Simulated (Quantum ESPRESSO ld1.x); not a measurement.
Values are calculated unless marked as measured or tabulated.
All-electron atom: Am9+ in [Hg] 5f3 6p3. Code: ld1.x of Quantum ESPRESSO 7.5. Model: Dirac Kohn-Sham, PBEsol, spin-unpolarised, spherical densities, point nucleus; open shells fill j = l - 1/2 first.

Spin-orbit splittings of the eigenvalues, e(l+1/2) - e(l-1/2), with zeta = 2 splitting/(2l+1) and mean radii in bohr:

| shell | occ. | splitting (eV) | zeta (eV) | <r> j=l-1/2 | <r> j=l+1/2 |
|---|---|---|---|---|---|
| 2p | 6 | 4497 | 2998 | 0.04333 | 0.05398 |
| 3p | 6 | 1045 | 696.6 | 0.1314 | 0.1505 |
| 3d | 10 | 207.9 | 83.17 | 0.1295 | 0.1351 |
| 4p | 6 | 277.2 | 184.8 | 0.3014 | 0.3388 |
| 4d | 10 | 50.40 | 20.16 | 0.3341 | 0.3450 |
| 4f | 14 | 13.51 | 3.861 | 0.3310 | 0.3363 |
| 5p | 6 | 69.18 | 46.12 | 0.6462 | 0.7233 |
| 5d | 10 | 10.58 | 4.233 | 0.7940 | 0.8190 |
| 5f | 3 | 1.732 | 0.4949 | 1.045 | 1.060 |
| 6p | 3 | 16.14 | 10.76 | 1.364 | 1.508 |

Cost: the calculation behind this took 0.95 s of wall time on one thread (processor not recorded).
